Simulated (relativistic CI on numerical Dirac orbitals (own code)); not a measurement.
Radial Dirac CI calculation of Tl LX.

Command:

```sh
python run_levels.py task.json out
```

Input:

```
atom Tl  Z=81  charge=59  electrons=22
nucleus A=205  rms_radius_fm=5.4759
hamiltonian dirac-coulomb  breit=on  qed=on  c_scale=1
orbitals kli  potential=per-configuration
slater_scale 1
correlation none
mixing on
grid step=0.0125 r_max=2.3
scf mixing=0.4 start=green max_iterations=84 tolerance=2e-08 node_fill=5
configurations
  [Ar] 3d4
end
```

Output:

```
SCF 1: [Ar] 3d4
 iter      energy (Ha)   residual   last orbital (Ha)
    1    -16747.613964   6.67e+00   -310.96138
    2    -16814.664579   3.90e+00   -271.93742
    3    -16844.633894   1.28e-01   -223.00330
    4    -16845.020229   5.08e-02   -223.74041
    5    -16844.956702   1.68e-04   -223.13806
    6    -16844.956723   1.41e-04   -223.13817
    7    -16844.956562   7.59e-07   -223.13661
    8    -16844.956562   5.30e-08   -223.13662
    9    -16844.956562   1.93e-08   -223.13662
orbital energies (Ha): 2s -704.9288  2p1/2 -682.8781  2p3/2 -607.0744  3s -267.8457  3p1/2 -258.9932  3p3/2 -240.1701  3d3/2 -227.3239  3d5/2 -223.1366
configuration averages (Ha): Dirac-Coulomb, Breit, QED
  3d4                         -16844.956562   20.987717   16.115654
levels: no., configuration, term, J, E (cm-1), weight
   1 3d4                    3P   0                0.0  0.61
   2 3d4                    5D   1           819393.3  0.55
   3 3d4                    3F   4           924636.1  0.28
   4 3d4                    5D   2           964959.2  0.28
   5 3d4                    3F   3           993710.0  0.31
   6 3d4                    5D   2          1719545.3  0.58
   7 3d4                    5D   0          1723283.4  0.68
   8 3d4                    3H   4          1742374.0  0.40
   9 3d4                    5D   3          1764949.6  0.49
  10 3d4                    3H   5          1789754.7  0.66
  11 3d4                    1I   6          1811930.5  0.55
  12 3d4                    3D   1          1853487.5  0.44
  13 3d4                    3F   3          1873310.4  0.45
  14 3d4                    3G   4          1877757.7  0.52
lowest total energy -16818.056581 Ha
end: converged
```

Against the reference input this run has: node fill of the KLI weights 5. The reference run ends at -16818.026890 Ha with Breit and QED terms. The iteration limit was 84 against 150. This setting is bad on purpose; its numbers may not be properties of the ion.
